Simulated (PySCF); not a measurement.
Compound: SiH(OEt)3, C6H16O3Si.
Cartesian coordinates in Å at the PBE0-D3(BJ)/def2-SVP level; atoms count from 1:
```xyz
26
C6H16O3Si angstrom
Si     0.0179    0.0240    0.7018
H      0.1178    0.0315    2.1890
O      1.5127    0.1839    0.0292
C      2.3581    1.3035    0.1599
C      3.6673    1.0272   -0.5395
H      1.8689    2.1935   -0.2759
H      2.5386    1.5273    1.2295
H      4.3415    1.8935   -0.4623
H      4.1670    0.1546   -0.0927
H      3.4933    0.8126   -1.6043
O     -0.9277    1.2656    0.1794
C     -2.3239    1.3711    0.3432
C     -2.8223    2.5974   -0.3837
H     -2.8169    0.4634   -0.0493
H     -2.5785    1.4381    1.4187
H     -3.9116    2.7028   -0.2689
H     -2.3400    3.5032    0.0132
H     -2.5876    2.5282   -1.4562
O     -0.6406   -1.3849    0.1640
C     -0.0308   -2.6550    0.2072
C     -0.9148   -3.6597   -0.4928
H      0.9609   -2.6112   -0.2778
H      0.1366   -2.9631    1.2573
H     -0.4540   -4.6589   -0.4809
H     -1.8961   -3.7213    0.0010
H     -1.0772   -3.3613   -1.5391
```

Computed with PySCF, delta-SCF UKS SCAN, pcX-2 on the ionised atom, pcseg-1 elsewhere, spin-free X2C. Every row has its own mixed basis.

```json
{"ionised atom": "C4", "basis functions": "255", "E(ground) (Eh)": "-754.09795", "binding energy (eV)": "292.163"}
{"ionised atom": "C5", "basis functions": "255", "E(ground) (Eh)": "-754.09589", "binding energy (eV)": "290.616"}
{"ionised atom": "O3", "basis functions": "255", "E(ground) (Eh)": "-754.12678", "binding energy (eV)": "537.734"}
{"ionised atom": "Si1", "basis functions": "266", "E(ground) (Eh)": "-754.17233", "binding energy (eV)": "1847.767"}
```

Task: Fill in the total energy of each core-ionised state.

Result: With binding energy = E(ionised) − E(ground) and 27.2114 eV a hartree:

```tsv
atom	binding energy (Eh)	E(ionised) (Eh)
C4	10.7368	-743.3611
C5	10.6799	-743.4160
O3	19.7614	-734.3654
Si1	67.9042	-686.2681
```

Task: How much do the ground-state energies differ, and what would follow from using one of them for all holes?

Result: They run from -754.1723 Eh (core basis on Si1) to -754.0959 Eh (on C5), 0.0764 Eh or 2.08 eV apart, though the state is the same; only basis and grid differ. Pairing the ion of C5 with the ground state of Si1 would put its binding energy 2.08 eV too high.

Lowest listed C 1s: C5/C13/C21, bonded to C and 3 H. Highest, 1.54 eV above it: C4/C12/C20, bonded to O, C and 2 H.

Only 1s holes are shown. One atom of each set of topologically equivalent atoms was ionised and stands for the set; in this conformer not all members are related by symmetry, and their own values weren't computed. Isolated species at its PBE0-D3(BJ)/def2-SVP geometry (one conformer only).

The PySCF run behind this (26 atoms in its input) needed 35 s of wall time on 2 threads of AMD EPYC 9R45, with a peak memory of 1.3 GiB. The host was shared, so the time is rough.
